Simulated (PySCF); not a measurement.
## Substituent chemical shifts

Parent skeleton `[CH3:1][N+:2]1([CH3:3])[CH2:4][CH2:5][CH2:6][AlH2-:7]1`; one hydrogen on atom 4 is replaced by X. Hydrogens on one atom are averaged.

- NMR shieldings at PBE0/pcSseg-1/GIAO
- PBE0-D3(BJ)/def2-SVP structure
- run in PySCF
- non-relativistic Hamiltonian, one computed conformer, equivalent nuclei averaged, no solvent

δ = σ(ref) − σ, references computed at the same level: 13C (σ = 184.41 ppm), 1H (σ = 31.27 ppm) vs TMS; 15N (σ = 265.67 ppm) vs NH3; AlH4- for 27Al (σ = 489.28 ppm).

Parent (X = H): C1 47.3, N2 49.8, C3 47.3, C4 65.3, C5 26.7, C6 3.4, Al7 100.0, H(C1) 2.34, H(C3) 2.34 ppm. Effects are Δδ = δ(X) − δ(H), positive for deshielding.

Q: Give Δδ (ppm) for X = CHF2, BF2, ethynyl, vinyl, OCHO, OCH3, cPr, OSiH3, B(OH)2.

A: 
```csv
X,SMILES,C1,N2,C3,C4,C5,C6,Al7,H(C1),H(C3)
CHF2,C[N+]1(C)[AlH2-][CH2]C[C@H]1C(F)F,-7.0,+0.0,+3.2,+5.0,+1.4,-0.9,+11.8,+0.05,+0.38
BF2,C[N+]1(C)[AlH2-][CH2]C[C@@H]1B(F)F,-0.3,-2.8,-7.9,-7.9,+0.9,-1.9,+3.1,+0.23,+0.08
ethynyl,C#C[C@@H]1C[CH2][AlH2-][N+]1(C)C,-9.0,+3.5,-0.7,-3.6,+7.5,-4.0,+2.0,-0.07,+0.18
vinyl,C=C[C@@H]1C[CH2][AlH2-][N+]1(C)C,-0.8,+7.0,-0.3,+13.8,+6.8,-4.0,-3.0,+0.02,-0.05
OCHO,C[N+]1(C)[AlH2-][CH2]C[C@@H]1OC=O,-10.3,+11.6,-1.9,+20.7,+3.9,-8.1,+1.6,-0.05,+0.09
OCH3,CO[C@@H]1C[CH2][AlH2-][N+]1(C)C,-5.1,+14.8,-1.6,+35.8,-0.4,-5.6,-2.9,+0.14,-0.10
cPr,C[N+]1(C)[AlH2-][CH2]C[C@@H]1C1CC1,-10.1,+5.6,-0.8,+9.1,+5.3,-4.9,+3.1,-0.09,+0.17
OSiH3,C[N+]1(C)[AlH2-][CH2]C[C@@H]1O[SiH3],-5.1,+17.8,-2.5,+32.5,+5.5,-5.7,-4.3,+0.19,-0.13
B(OH)2,C[N+]1(C)[AlH2-][CH2]C[C@H]1B(O)O,+0.5,-2.5,-7.1,-7.1,+4.2,-1.1,+2.6,+0.49,+0.12
```

Q: Which position responds most, and to which substituents?

A: C4: from -7.9 ppm with BF2 to +35.8 ppm with OCH3.

Experimental scales use liquid or dissolved standards, which lie at an offset from isolated NH3 (liquid NH3: subtract about 20 ppm).

Run times: 10 timed runs behind this (PBE0/pcSseg-1 NMR shielding; inputs of 21 to 28 atoms) took 31 s to 2.2 min of wall time each (median 65 s), on one thread of various Arm Neoverse processors (where recorded). Some hosts were shared with other jobs.
